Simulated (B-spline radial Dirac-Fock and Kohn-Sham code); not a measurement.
L3 emission of No²⁺

System: nobelium as No²⁺ in the configuration [Rn] 5f14, inside a Watson sphere of charge -2 and radius 2.2 Å (a model of the Madelung potential; inside it an electron's potential energy is raised by 13.1 eV).

Calculated with a radial B-spline solver, using one-electron (LDA, Dirac) transition rates at Dirac-Fock energies.

```tsv
line	multipole	energy (eV)	width (meV)	share (%)
L3-M1	E1	14166.4	303	5.24
L3-M2	E2	14611.8	4.07	0.0704
L3-M3	E2	16138.6	3.79	0.0655
L3-M4	E1	16819.9	432	7.47
L3-M5	E1	17105.5	3790	65.5
L3-N1	E1	19747.4	78.7	1.36
L3-N4	E1	20701.8	90.2	1.56
L3-N5	E1	20775.7	839	14.5
L3-N6	E2	21204.9	1.70	0.0294
L3-N7	E2	21225.1	9.26	0.160
L3-O1	E1	21356.6	21.9	0.379
L3-O4	E1	21683.3	19.5	0.337
L3-O5	E1	21699.6	181	3.13
L3-P1	E1	21782.3	4.37	0.0756
L3-O7	E2	21846.5	1.34	0.0231
```

The listed lines hold 100.0 % of the radiative rate. The radiative width is 5.78 eV in the length form and 5.87 eV in the velocity form; the two differ because the transition energies are not eigenvalue differences of the potential that gave the orbitals.
